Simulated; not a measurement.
Isomers of C₄H₆BCl, relaxed with PBE0-D4/def2-TZVP; electronic energies, one conformer each and not always the lowest. Functionals use def2-TZVPP; CBS adds triple-zeta CCSD(T) − MP2 to the MP2 limit of def2-TZVPP and def2-QZVPP.

**Question.** Order them by energy at frozen-core CCSD(T)/CBS, lowest first. (Best estimate.)
A. `B/C=C(\Cl)C=C`
B. `C=C1BCC1Cl`
C. `C=C=C(C)BCl`
D. `CC1=CB(Cl)C1`
E. `C=C1B(Cl)C1C`

**Answer.** D (0.0 kJ/mol), C (59.1 kJ/mol), E (132.7 kJ/mol), A (172.1 kJ/mol), B (179.1 kJ/mol).

**Question.** How do PBE0-D4, HF/CBS(def2), B3LYP-D4, B3LYP place them (kJ/mol, against `CC1=CB(Cl)C1`)? (An estimate is asked.)

**Answer.** Computed: 
| isomer | PBE0-D4 | HF/CBS(def2) | B3LYP-D4 | B3LYP |
| --- | --- | --- | --- | --- |
| `C=C=C(C)BCl` | 69.1 | 50.7 | 40.9 | 40.4 |
| `C=C1BCC1Cl` | 183.8 | 187.3 | 175.3 | 179.2 |
| `B/C=C(\Cl)C=C` | 188.1 | 169.7 | 155.2 | 158.0 |
| `C=C1B(Cl)C1C` | 130.7 | 142.5 | 120.8 | 119.9 |

B3LYP here is the variant with VWN-RPA as its local correlation; programs differ in this.

Wall times of runs on species here (12 atoms): PBE0-D4/def2-TZVPP single point (5 runs), 3.2 to 4.1 s each; CCSD(T)/def2-TZVPP single point (5 runs), 3.5 to 4.9 min each. They ran on 4 threads of Arm Neoverse V1 or Arm Neoverse V2. The hosts were shared, so the times are rough. The program was a development build.
